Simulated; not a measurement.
Results of a calculation; reference values are marked as such.
The astatine anion At-, [Rn], held by a Watson sphere: a shell of charge +1.36 at radius R that stands for the Madelung well of a crystal (potential energy -1.36/R inside, -1.36/r outside, in hartree with lengths in bohr). Level of theory: scalar-relativistic Kohn-Sham, LDA (Slater exchange, Perdew-Wang correlation), spin-unpolarised, spherical densities, finite nucleus; Fermi nuclear charge, rms radius of each element as measured or else 0.836 A^(1/3) + 0.57 fm (a radial shooting solver on a logarithmic mesh with Libxc functionals). Response by self-consistent Sternheimer equations with the Hartree and adiabatic LDA kernel, the relativistic mass of each level held fixed and spin-orbit coupling left out. The sphere does not respond.

R (bohr)  e(5d) (eV)  e(6s) (eV)  e(6p) (eV)  <r> 6p (bohr)  sum of <r^2> (bohr^2)  X-ray form factor at sin(theta)/lambda = 0.3 1/angstrom  alpha (bohr^3)
3.26         -41.201     -21.671      -9.387          2.669                  85.79                                                   63.652           45.23
3.68         -40.664     -21.015      -8.797          2.717                  87.82                                                   63.671           50.96
3.88         -40.421     -20.728      -8.524          2.736                  88.66                                                   63.678           53.70
4.13         -40.126     -20.389      -8.192          2.758                  89.61                                                   63.684           57.10
4.23         -40.011     -20.259      -8.063          2.765                  89.96                                                   63.686           58.43
4.32         -39.908     -20.144      -7.949          2.772                  90.26                                                   63.687           59.63
4.37         -39.852     -20.082      -7.886          2.775                  90.42                                                   63.688           60.28
5.28         -38.902     -19.061      -6.851          2.821                  92.71                                                   63.694           71.27

Time and hardware: 8 timed runs behind this took 0.28 to 0.35 s of wall time each (median 0.29 s), on one thread (processor not recorded).
